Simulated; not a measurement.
Basis sets compared for Co(C5H4Br)(CO)2 (C7H4BrCoO2). Charge 0, multiplicity 1. Geometry r2SCAN-D4/def2-SVP. The program on 2 threads of AMD EPYC 7R13 on a shared host and a share (18 GiB) of an NVIDIA H100 80GB HBM3; times are rough, and most runs start from earlier orbitals.

Cartesian coordinates in Å:
```
Co -0.114 0.528 0.470
C -0.414 -0.256 -1.413
Br -1.403 0.475 -2.833
C 0.996 -0.074 -1.219
C 1.335 -0.845 -0.080
C 0.147 -1.531 0.392
C -0.937 -1.183 -0.446
H 1.651 0.547 -1.826
H 2.325 -0.916 0.371
H 0.102 -2.196 1.254
H -1.969 -1.523 -0.381
C -1.069 1.956 0.301
O -1.710 2.907 0.177
C 0.368 0.923 2.077
O 0.692 1.189 3.153
```

The 6-31G sets use Cartesian d functions. B3LYP takes the VWN-RPA correlation. The restricted singlet is unstable towards broken spin symmetry in Hartree–Fock (as tested in another run); at PBE-D4/def2-SVP, B3LYP-D4/6-31G, B3LYP-D4/def2-TZVP, PBE0-D4/def2-SVP and others this wasn't settled.

Binding counts from free atoms (Co quartet, C triplet, Br doublet, H doublet, O triplet) in the same basis, without a counterpoise term.

| level | functions | energy (Eh) | HOMO (eV) | LUMO (eV) | binding per atom (eV) | wall time |
| --- | --- | --- | --- | --- | --- | --- |
| PBE-D4/def2-SVP | 209 | -4374.7410 | -5.09 | -2.55 | 5.42 | 6.5 s |
| B3LYP-D4/6-31G | 147 | -4375.9604 | -5.96 | -1.48 | 4.74 | 9 s |
| PBE0-D4/def2-SVP | 209 | -4374.7782 | -6.24 | -1.14 | 5.10 | 11 s |

Question: Estimate the rows for PBE-D4/def2-TZVP (with forces), B3LYP-D4/def2-TZVP (with forces), PBE0-D4/def2-TZVP.

Answer: 
```csv
level,functions,energy (Eh),HOMO (eV),LUMO (eV),binding per atom (eV),wall time
PBE-D4/def2-TZVP (with forces),396,-4375.7161,-5.27,-2.71,5.30,4.6 s
B3LYP-D4/def2-TZVP (with forces),396,-4376.8364,-6.13,-1.59,4.92,8.5 s
PBE0-D4/def2-TZVP,396,-4375.7479,-6.35,-1.27,5.02,3.3 s
```
